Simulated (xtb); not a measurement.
xtb was given this input:
```
$ xtb mol.xyz --gfn 1 --chrg -1 --uhf 1 --vomega --json

# file mol.xyz
8

C     -1.88086609    -0.24439940     0.19810488
Si    -0.03103582     0.22941078     0.24173562
Cl     0.94280005    -0.93243123    -1.17927851
Cl    -0.31054700     2.07327251    -1.15476151
Cl     0.45531735    -1.18432133     2.03091734
H     -2.02275001    -1.28867211     0.46708769
H     -2.44430575     0.35993545     0.90406427
H     -2.30194304    -0.07745725    -0.79099435
```

Task: Estimate the vertical ionisation energy (with the method's empirical shift) that GFN1-xTB run with xtb returns for this input.

Result: 1.73 eV

Task: What is the computed vertical electron affinity (with the method's empirical shift) (GFN1-xTB)?

Result: -3.31 eV
